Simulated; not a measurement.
The radium ion Ra4+, 84 electrons, occupied as [Xe] 4f14 5d9.75 6s2 6p4 5f0.25 (fractional occupations, a model configuration).

Calculated with a radial shooting solver on a logarithmic mesh with Libxc functionals: scalar-relativistic Kohn-Sham, PBEsol, spin-polarised, spherical densities, finite nucleus; open shells are filled with parallel spins first (spin-orbit coupling, left out, can overturn this in heavy ions); Fermi nuclear charge, rms radius 5.7211 fm.

Energy parts (eV):
part                       energy
total                  -678993.32
kinetic                 784053.64
electron-nucleus      -1703868.14
Hartree                 252484.95
exchange-correlation    -11663.78

Orbitals (lengths in bohr, moments of r in powers of bohr; <r^-3> diverges for s and p1/2):
[
 {"orbital": "1s up", "occ.": "1", "eigenvalue (eV)": "-104125.9", "<r^-3>": "-", "<r^4>": "2.477e-07", "<r^2>": "0.0002965"},
 {"orbital": "1s down", "occ.": "1", "eigenvalue (eV)": "-104125.8", "<r^-3>": "-", "<r^4>": "2.477e-07", "<r^2>": "0.0002965"},
 {"orbital": "2s up", "occ.": "1", "eigenvalue (eV)": "-19171.25", "<r^-3>": "-", "<r^4>": "0.00003465", "<r^2>": "0.004455"},
 {"orbital": "2s down", "occ.": "1", "eigenvalue (eV)": "-19171.17", "<r^-3>": "-", "<r^4>": "0.00003465", "<r^2>": "0.004455"},
 {"orbital": "2p up", "occ.": "3", "eigenvalue (eV)": "-16171.24", "<r^-3>": "39390", "<r^4>": "0.00003025", "<r^2>": "0.003897"},
 {"orbital": "2p down", "occ.": "3", "eigenvalue (eV)": "-16171.15", "<r^-3>": "39390", "<r^4>": "0.00003025", "<r^2>": "0.003897"},
 {"orbital": "3s up", "occ.": "1", "eigenvalue (eV)": "-4785.288", "<r^-3>": "-", "<r^4>": "0.001228", "<r^2>": "0.02855"},
 {"orbital": "3s down", "occ.": "1", "eigenvalue (eV)": "-4785.208", "<r^-3>": "-", "<r^4>": "0.001228", "<r^2>": "0.02855"},
 {"orbital": "3p up", "occ.": "3", "eigenvalue (eV)": "-3942.021", "<r^-3>": "9389", "<r^4>": "0.001421", "<r^2>": "0.03013"},
 {"orbital": "3p down", "occ.": "3", "eigenvalue (eV)": "-3941.934", "<r^-3>": "9389", "<r^4>": "0.001421", "<r^2>": "0.03013"},
 {"orbital": "3d up", "occ.": "5", "eigenvalue (eV)": "-3157.267", "<r^-3>": "1084", "<r^4>": "0.001093", "<r^2>": "0.02502"},
 {"orbital": "3d down", "occ.": "5", "eigenvalue (eV)": "-3157.175", "<r^-3>": "1084", "<r^4>": "0.001093", "<r^2>": "0.02502"},
 {"orbital": "4s up", "occ.": "1", "eigenvalue (eV)": "-1203.236", "<r^-3>": "-", "<r^4>": "0.02555", "<r^2>": "0.1335"},
 {"orbital": "4s down", "occ.": "1", "eigenvalue (eV)": "-1203.112", "<r^-3>": "-", "<r^4>": "0.02555", "<r^2>": "0.1335"},
 {"orbital": "4p up", "occ.": "3", "eigenvalue (eV)": "-927.1304", "<r^-3>": "2407", "<r^4>": "0.03489", "<r^2>": "0.1544"},
 {"orbital": "4p down", "occ.": "3", "eigenvalue (eV)": "-927.0047", "<r^-3>": "2407", "<r^4>": "0.03488", "<r^2>": "0.1544"},
 {"orbital": "4d up", "occ.": "5", "eigenvalue (eV)": "-631.5159", "<r^-3>": "250.6", "<r^4>": "0.04483", "<r^2>": "0.1700"},
 {"orbital": "4d down", "occ.": "5", "eigenvalue (eV)": "-631.3752", "<r^-3>": "250.6", "<r^4>": "0.04480", "<r^2>": "0.1700"},
 {"orbital": "4f up", "occ.": "7", "eigenvalue (eV)": "-311.9232", "<r^-3>": "54.36", "<r^4>": "0.05748", "<r^2>": "0.1771"},
 {"orbital": "4f down", "occ.": "7", "eigenvalue (eV)": "-311.7656", "<r^-3>": "54.38", "<r^4>": "0.05740", "<r^2>": "0.1770"},
 {"orbital": "5s up", "occ.": "1", "eigenvalue (eV)": "-281.1185", "<r^-3>": "-", "<r^4>": "0.5029", "<r^2>": "0.5972"},
 {"orbital": "5s down", "occ.": "1", "eigenvalue (eV)": "-280.6779", "<r^-3>": "-", "<r^4>": "0.5020", "<r^2>": "0.5968"},
 {"orbital": "5p up", "occ.": "3", "eigenvalue (eV)": "-198.3706", "<r^-3>": "530.2", "<r^4>": "0.8369", "<r^2>": "0.7624"},
 {"orbital": "5p down", "occ.": "3", "eigenvalue (eV)": "-197.8792", "<r^-3>": "530.9", "<r^4>": "0.8324", "<r^2>": "0.7609"},
 {"orbital": "5d up", "occ.": "5", "eigenvalue (eV)": "-107.6224", "<r^-3>": "42.90", "<r^4>": "1.905", "<r^2>": "1.115"},
 {"orbital": "5d down", "occ.": "4.75", "eigenvalue (eV)": "-106.9436", "<r^-3>": "43.20", "<r^4>": "1.867", "<r^2>": "1.106"},
 {"orbital": "6s up", "occ.": "1", "eigenvalue (eV)": "-71.3887", "<r^-3>": "-", "<r^4>": "11.93", "<r^2>": "2.913"},
 {"orbital": "6s down", "occ.": "1", "eigenvalue (eV)": "-69.6210", "<r^-3>": "-", "<r^4>": "11.84", "<r^2>": "2.895"},
 {"orbital": "6p up", "occ.": "3", "eigenvalue (eV)": "-51.1874", "<r^-3>": "92.09", "<r^4>": "24.07", "<r^2>": "4.120"},
 {"orbital": "6p down", "occ.": "1", "eigenvalue (eV)": "-49.2517", "<r^-3>": "92.35", "<r^4>": "24.67", "<r^2>": "4.153"},
 {"orbital": "5f up", "occ.": "0.25", "eigenvalue (eV)": "-31.0029", "<r^-3>": "3.291", "<r^4>": "21.13", "<r^2>": "3.399"},
 {"orbital": "5f down", "occ.": "0", "eigenvalue (eV)": "-29.5144", "<r^-3>": "3.411", "<r^4>": "21.48", "<r^2>": "3.384"}
]

The highest occupied level is 5f up at -31.003 eV. Spin moment in Bohr magnetons: 2.5. The density falls to 0.001 e/bohr^3 at r = 3.55 bohr. Summed over all electrons, <r^2> = 45.65 bohr^2, which gives a Langevin (diamagnetic) susceptibility term of -36.2 x 10^-6 cm^3/mol. The electron density at the nucleus is 4.841e+06 e/bohr^3 (large components only). The spin density at the nucleus is -21.24 e/bohr^3 (1s -2.11, 2s -0.04, 3s 0.37, 4s 1.00, 5s -2.92, 6s -17.55).

The run behind this took 0.21 s (wall time) on one thread (processor not recorded).
